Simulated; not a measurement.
K4+, 15 electrons, occupied as [Ne] 3s1 3p3 4p1 (not the ground configuration). All-electron calculation, non-relativistic Kohn-Sham, BP86, spin-polarised, spherical densities, point nucleus; open shells are filled with parallel spins first. Program: a radial shooting solver on a logarithmic mesh with Libxc functionals.

Local quantities along the radius. ELF = 1/(1 + alpha^2) is the electron localisation function; alpha = (tau - tau_W)/tau_unif compares the Pauli kinetic energy density with that of the uniform gas (summed over spins).

```
   r/bohr * ELF (the largest magnitude, 1, reaches the edge; | marks zero)
 0.003417 |                                                      *
 0.004413 |                                                      *
 0.005747 |                                                      *
 0.007423 |                                                      *
 0.009589 |                                                      *
  0.01239 |                                                      *
    0.016 |                                                      *
  0.02083 |                                                      *
  0.02691 |                                                      *
  0.03477 |                                                      *
  0.04491 |                                                     *
  0.05801 |                                                    *
  0.07494 |                                             *
  0.09758 |                          *
    0.126 |             *
   0.1628 |                 *
   0.2103 |                                 *
   0.2717 |                                            *
   0.3538 |                                              *
    0.457 |                                      *
   0.5903 |            *
   0.7625 |                *
    0.985 |                                            *
    1.283 |                                             *
    1.657 |                     *
     2.14 |   *
    2.765 |             *
    3.571 |                    *
     4.65 |     *
    6.007 *
```

On this mesh the ELF has minima near r = 0.14, 0.67, 2.1 bohr, which separate the shells, and maxima near 0.35 (0.85), 1.1 (0.87), 3.1 (0.38).

Time and hardware: the run behind this took 0.1 s (wall time) on one thread (processor not recorded).
